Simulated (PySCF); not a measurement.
Ionisation energy of Pu⁶²⁺ by level of theory

Pu⁶²⁺ [Ar] 3d10 4s2 4p2 (3P) → Pu⁶³⁺ [Ar] 3d10 4s2 4p1 (2P), as a difference of total energies. All numbers are calculated (PySCF 2.14, scalar relativity by spin-free X2C-1e, in an uncontracted even-tempered set (18 s from 9.8 bohr⁻², ratio 2.5; 14 p from 13 bohr⁻², ratio 2.5; 7 d from 23 bohr⁻², ratio 2.5; 4 f from 60 bohr⁻², ratio 2.7; 4 g from 89 bohr⁻², ratio 2.7)). Correlated levels: outer shells: [Ne] frozen; virtual orbitals above 40 to 60 times the deepest correlated orbital energy dropped. The calculations carry no spin-orbit coupling.

```csv
method,ionisation energy (eV)
UHF,4254.6
LDA,4257.1
PBE,4256.4
PBE0,4256.3
r2SCAN,4256.7
r2SCANh,4256.7
PBEsol,4256.2
MP2 (outer shells),4255.8
SCS-MP2 (outer shells),4255.6
```

Spin-orbit coupling is strong in these open shells (close to jj coupling). The scalar numbers leave it out and a first-order estimate fails, so it can dominate the gap to the real levels.

Breit and QED terms and the two-electron picture change are absent.

For comparison: 4496 ± 15 eV (theoretical estimate listed by NIST; NIST Atomic Spectra Database, ionization energies).
